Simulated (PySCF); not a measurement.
**Finite-field polarisability of Ne⁺ (neon, charge +1)**

[He] 2s2 2p5, 2P determinant. Computed with PySCF 2.14 in aug-cc-pVDZ, with no relativity, point nucleus. Frozen: 1s2. Energy changes in a uniform field (μhartree):

```tsv
axis	F (au)	HF	MP2	CCSD	CCSD(T)
x	0.013	-102.926	-106.007	-106.087	-106.245
x	0.026	-411.717	-424.050	-424.369	-425.000
y	0.013	-93.703	-98.080	-98.418	-98.627
y	0.026	-374.868	-392.387	-393.738	-394.578
```

By symmetry the remaining axis equals y.

Task: Derive α along x at CCSD(T) from the two fields.

Result: With ΔE = −αF²/2 − γF⁴/24, α = −(16 ΔE(F) − ΔE(2F))/(6F²) = 1.257 bohr³.

Task: And the mean polarisability at each level?

Result: The components xx, yy, zz at CCSD(T) are 1.257, 1.167, 1.167, the third axis being equal by symmetry to one of the two computed. Means: HF 1.145, MP2 1.192, CCSD 1.195, CCSD(T) 1.197 bohr³.

A double-zeta set is small for polarisabilities.
